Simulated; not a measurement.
The numbers below are computed, except where a source is named.
Task: Mean orbital radii <r> (bohr) of the mendelevium ion Md+, [Rn] 5f13 7s1, of relativity; Dirac values are averaged over j with weights 2j + 1. Spin-unpolarised spherical Kohn-Sham, LDA (Slater exchange, Perdew-Wang correlation), point nucleus unless stated (finite: rms radius 5.8921 fm), a radial shooting solver on a logarithmic mesh with Libxc functionals. A level marked "c x" has the speed of light scaled by that factor and shares open shells by 2j + 1; other Dirac levels either fill j = l - 1/2 first or share by 2j + 1.

shell       non-rel.
4p            0.3218
4d            0.3147
4f            0.2954
5s            0.6521
5p            0.6744
5d            0.7340
6s             1.502
6p             1.705
5f            0.9967
7s             4.088
6d (empty)     2.782
7p (empty)     4.999

Give the values at the level "Dirac, c x 5".

Result: 
shell       Dirac, c x 5  change of magnitude (%)
4p                0.3209                    -0.28
4d                0.3145                    -0.06
4f                0.2956                    +0.05
5s                0.6487                    -0.52
5p                0.6726                    -0.26
5d                0.7338                    -0.03
6s                 1.492                    -0.63
6p                 1.701                    -0.28
5f                0.9994                    +0.28
7s                 4.068                    -0.50
6d (empty)         2.791                    +0.33
7p (empty)         4.992                    -0.14

Run times: of two timed runs behind this, the shorter needed 0.17 s of wall time and the longer 0.26 s, on one thread (processor not recorded).
